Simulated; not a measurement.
Consider the formal exchange of groups at the Si–B bond: `[SiH3]B1CN1` + `[F][GeH]1[BH][CH2]1` → `[F][Ge]1([SiH3])[BH][CH2]1` + `B1CN1`.

Gas-phase electronic energies from the program, PBE0-D4/def2-TZVP geometries. CBS: MP2 limit from def2 TZ/QZ plus the TZ coupled-cluster correction, frozen cores. This one scheme is used for every species. DFT in def2-TZVPP. For Ge outer-core shells are correlated without core-valence functions, which leaves a few kJ/mol of doubt a bond. Scalar relativity is left out up to krypton.

```
    level  ΔE (kJ/mol)
 BHLYP-D4        -29.2
CAM-B3LYP        -23.3
```

**Question.** What does CCSD(T)/CBS give? (Best estimate.)

**Answer.** The calculation gave: -27.3 kJ/mol. The listed levels differ from it by -1.9, 4.0 kJ/mol.

Largest T1 diagnostic among the species: 0.014.

The D4 term adds −3.6 kJ/mol with B3LYP and −2.0 kJ/mol with PBE0; it sums over pairs of atoms, weighted by their polarisabilities, and B3LYP, whose exchange is more repulsive, gets the larger term. Leaving LDA and LC-ωPBE aside and taking each functional with its dispersion term where it has one, the values, not all of them listed here, spread over 10.4 kJ/mol, from BLYP-D4 to B97M-V. At CCSD(T), def2-SVP lies +13.0 kJ/mol from the extrapolated value and def2-TZVPP +3.5 kJ/mol.

B3LYP here is the variant with VWN-RPA as its local correlation; programs differ in this.

CCSD(T)/CBS has its own doubt, a few kJ/mol and more with outer-core shells, so smaller differences from it don't rank the levels.

Wall times of runs on species here (7 to 11 atoms): BLYP-D4/def2-TZVPP single point (4 runs), 0.9 to 2.7 s each; BHLYP-D4/def2-TZVPP single point (4 runs), 0.95 to 3.5 s each; B97M-V/def2-TZVPP single point (4 runs), 2.5 to 12 s each; PBE0-D4/def2-TZVP vibrational analysis (4 runs), 29 s to 2.4 min each. They ran on 2 to 4 threads of various Arm Neoverse and Intel Xeon processors. The hosts were shared, and the program was a development build.
